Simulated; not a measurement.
A made-up structure of C2H4ClSi (charge +1), singlet:

```json
{"atom": "C1", "x (Å)": "0.7465", "y (Å)": "1.0391", "z (Å)": "-0.3522"}
{"atom": "C2", "x (Å)": "-0.1203", "y (Å)": "1.2313", "z (Å)": "0.4747"}
{"atom": "Si3", "x (Å)": "-0.3219", "y (Å)": "-0.9068", "z (Å)": "-0.1244"}
{"atom": "Cl4", "x (Å)": "0.7039", "y (Å)": "-1.9646", "z (Å)": "1.2089"}
{"atom": "H5", "x (Å)": "0.0997", "y (Å)": "-2.2601", "z (Å)": "-0.0396"}
{"atom": "H6", "x (Å)": "-0.8419", "y (Å)": "1.5043", "z (Å)": "1.2235"}
{"atom": "H7", "x (Å)": "-1.7543", "y (Å)": "-0.7368", "z (Å)": "0.1631"}
{"atom": "H8", "x (Å)": "0.0363", "y (Å)": "-1.1373", "z (Å)": "-1.5323"}
```

It is relaxed with PBE-D4/def2-SVP and then PBE0-D4/def2-TZVP. Atoms count as bonded within 1.22 times the sum of their covalent radii (H–H: 0.88 Å). The end point is not checked to be a true minimum.

(1) Does its bonding change? (A judgement: the text doesn't fix the answer.)

Results:

(1) Computed: Yes. Formed: none; broken: C2–Si3, Si3–H5.

Where it ends: The first stage lowers the energy by 5.16 eV in 15 steps. It ends as C₂H₄ClSi ([CH][C][SiH2][ClH]), total charge +1:
```
8
angstrom
C -0.3387 0.7584 0.3101
C -0.1928 1.8487 0.8059
Si -0.6013 -0.8098 -0.4613
Cl 0.8810 -2.0638 0.8021
H 0.7249 -3.2314 0.2587
H -0.0652 2.8174 1.2441
H -1.8450 -1.5266 -0.1459
H -0.0149 -1.0238 -1.7920
```

Labels in which every atom is bracketed show which atoms are joined, not bond orders.

For scale, one of the runs: PBE0-D4/def2-TZVP relaxation, 160 basis functions, launched by `dft run in.yaml --threads 2 --pin off --events-out ev --progress --plain --max-ram 4352MiB`. The run took about 27 s on 2 CPU threads of an Intel Xeon Platinum 8488C (shared host).
